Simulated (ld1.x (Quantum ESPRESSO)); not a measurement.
**Configuration tests for Ni (Z = 28) (TM)**

- Element: nickel
- Generator: ld1.x (Quantum ESPRESSO) 7.5
- Type: norm-conserving Troullier–Martins (Kleinman–Bylander form)
- Functional: PBE
- Relativity: scalar-relativistic
- Frozen core: [Ne] 3s2
- Valence charge: 16
- Reference configuration: 3p6 3d8 4s1.5 4p0.5
- Partial waves: 4s (bound): rc 1.60 bohr; 3p (bound): rc 1.20 bohr; 3d (bound): rc 1.20 bohr
- Local potential: all-electron potential smoothed inside 1.50 bohr (lloc = -1)
- Core correction: a·sin(br)/r model core inside 0.75 bohr

Occupied shells without a wave of their own: 4p. They enter only through the test configuration that unscreens the potential, and ld1.x also counts them in the model core charge.

Energies are relative to the spin-unpolarised reference configuration 3p6 3d8 4s1.5 4p0.5; without spin polarisation the order of configurations can differ from experiment. Not all tests gave a result: 1 of 7 tests not solved or not reliable. Left out of the table: 3p6 3d8.5 4s1.5 4p0 (solver errors, printed error -3406 eV).

ld1.x takes every shell without a wave as core, so the model core holds the 4p electrons as well and exchange and correlation see them twice. This cancels in the reference configuration, but the file is broken for other ones, and its errors say nothing about a proper core correction.

```csv
valence configuration,charge,ΔE all-electron (eV),error AE − PS (meV)
3p6 3d8 4s2 4p0,0,-2.253,+25
3p6 3d8 4s1 4p0,+1,7.070,+22
3p6 3d8 4s0 4p0,+2,24.421,-92
3p6 3d8 4s0 4p1,+1,12.754,-103
3p6 3d8 4s1.5 4p0,+0.5,1.465,+29
3p6 3d7 4s0 4p0,+3,61.888,-92
```

These tests converged, but a pseudo level misses the all-electron one widely, so the file describes the atom poorly there or has found another state: 3p6 3d7 4s0 4p0: empty 4s by 9.4 eV.

Run time: the calculation behind this took 1.7 s (wall time) on one thread (processor not recorded).
